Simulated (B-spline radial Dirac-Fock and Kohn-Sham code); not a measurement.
**Binding energies of Rf**

System: the Rf atom, [Rn] 5f14 6d2 7s2 (predicted ground configuration); nuclear rms radius 5.9532 fm (A = 267).

Input of the calculation (task.json; shells as n, l, electrons):

```json
{"items": [{
  "Z": 104,
  "q": 0,
  "cfg": [[1, 0, 2], [2, 0, 2], [2, 1, 6], [3, 0, 2], [3, 1, 6], [3, 2, 10], [4, 0, 2], [4, 1, 6], [4, 2, 10], [4, 3, 14], [5, 0, 2], [5, 1, 6], [5, 2, 10], [5, 3, 14], [6, 0, 2], [6, 1, 6], [6, 2, 2], [7, 0, 2]],
  "A": 267,
  "rrms": 5.9532,
  "do": ["binding"],
  "screen": [6, 2]
}]}
```

Launch: `python xray_run.py task.json out`

The computed values come from an atomic code on a B-spline grid: multi-electron Dirac-Fock with separately optimised hole states, Breit and Lamb-shift corrections added in first order. Correlation energy is missing from these numbers. Energies are counted from the vacuum level.

All terms are in eV, carry their sign (relaxation lowers the binding energy) and add up to the binding energy; ⟨r⟩ is the mean radius of the orbital in the initial state.

| subshell | −ε (Koopmans) | relaxation | Gaunt | retardation | self-energy | vacuum polarisation | binding energy | ⟨r⟩ (bohr) |
| --- | --- | --- | --- | --- | --- | --- | --- | --- |
| 1s | 158070.7 | -122.00 | -825.03 | 80.37 | -574.85 | 175.08 | 156804.3 | 0.011 |
| 2s | 31227.2 | -74.31 | -108.08 | 8.90 | -103.16 | 31.10 | 30981.6 | 0.046 |
| 2p1/2 | 30234.4 | -81.30 | -179.74 | 14.85 | -16.55 | 5.81 | 29977.4 | 0.037 |
| 2p3/2 | 23036.6 | -72.07 | -104.87 | 26.92 | -9.57 | -0.85 | 22876.1 | 0.049 |
| 3s | 8279.0 | -44.62 | -22.78 | 2.02 | -24.18 | 7.44 | 8196.8 | 0.121 |
| 3p1/2 | 7820.2 | -46.64 | -37.10 | 2.39 | -4.56 | 1.55 | 7735.9 | 0.113 |
| 3p3/2 | 6095.7 | -41.54 | -21.05 | 5.70 | -2.71 | -0.27 | 6035.8 | 0.134 |
| 3d3/2 | 5392.5 | -45.80 | -16.26 | 1.70 | 1.33 | -0.31 | 5333.2 | 0.115 |
| 3d5/2 | 5074.2 | -44.26 | -11.54 | 1.84 | 0.56 | -0.28 | 5020.5 | 0.121 |
| 4s | 2307.8 | -23.87 | -5.68 | 0.51 | -6.73 | 2.09 | 2274.1 | 0.261 |
| 4p1/2 | 2091.0 | -24.23 | -9.30 | 0.56 | -1.15 | 0.42 | 2057.3 | 0.258 |
| 4p3/2 | 1609.6 | -21.50 | -4.72 | 1.45 | -0.66 | -0.10 | 1584.1 | 0.297 |
| 4d3/2 | 1271.5 | -22.08 | -2.97 | 0.26 | 0.41 | -0.10 | 1247.0 | 0.290 |
| 4d5/2 | 1187.7 | -21.33 | -1.79 | 0.31 | 0.22 | -0.09 | 1165.0 | 0.301 |
| 4f5/2 | 742.8 | -22.70 | -0.26 | -0.11 | 0.40 | -0.08 | 720.0 | 0.282 |
| 4f7/2 | 719.2 | -22.30 | 0.29 | -0.10 | 0.32 | -0.08 | 697.4 | 0.287 |
| 5s | 565.6 | -11.90 | -1.39 | 0.12 | -1.83 | 0.57 | 551.2 | 0.530 |
| 5p1/2 | 472.0 | -11.59 | -2.23 | 0.11 | -0.26 | 0.10 | 458.2 | 0.544 |
| 5p3/2 | 344.4 | -9.85 | -0.99 | 0.35 | -0.13 | -0.04 | 333.8 | 0.624 |
| 5d3/2 | 206.3 | -8.99 | -0.43 | 0.03 | 0.13 | -0.03 | 197.0 | 0.677 |
| 5d5/2 | 187.0 | -8.50 | -0.17 | 0.05 | 0.09 | -0.03 | 178.5 | 0.704 |
| 5f5/2 | 29.10 | -6.30 | 0.15 | -0.04 | 0.09 | -0.02 | 22.98 | 0.917 |
| 5f7/2 | 25.86 | -6.02 | 0.22 | -0.04 | 0.08 | -0.02 | 20.08 | 0.946 |
| 6s | 90.83 | -4.00 | -0.25 | 0.02 | -0.37 | 0.12 | 86.34 | 1.158 |
| 6p1/2 | 59.07 | -3.62 | -0.35 | 0.01 | -0.03 | 0.01 | 55.10 | 1.267 |
| 6p3/2 | 36.44 | -2.58 | -0.11 | 0.05 | 0.01 | -0.01 | 33.79 | 1.543 |
| 6d | 5.33 | -0.82 | 0.01 | 0.00 | 0.02 | -0.01 | 4.54 | 2.830 |
| 7s | 7.44 | -0.43 | -0.01 | 0.00 | -0.03 | 0.01 | 6.98 | 3.455 |

For the deepest level, K (1s), the Breit terms make up -0.475 % of the binding energy, QED -0.255 % and orbital relaxation -0.078 %.

Going to the tabulated ground configuration of the next ion removes an electron from P4,5 (6d), computed at 4.54 eV. NIST lists 6.02 ± 0.04 eV as the ionisation energy of this species (theoretical), +1.48 eV from the computed value. Where a p, d or f shell is open in either ion the computed value averages over both j values and all terms, while the table refers to the lowest levels; that difference holds spin-orbit splitting (largest in heavy or highly charged ions), term energies where several electrons share open shells, and correlation, and it can reach 10 % or more.
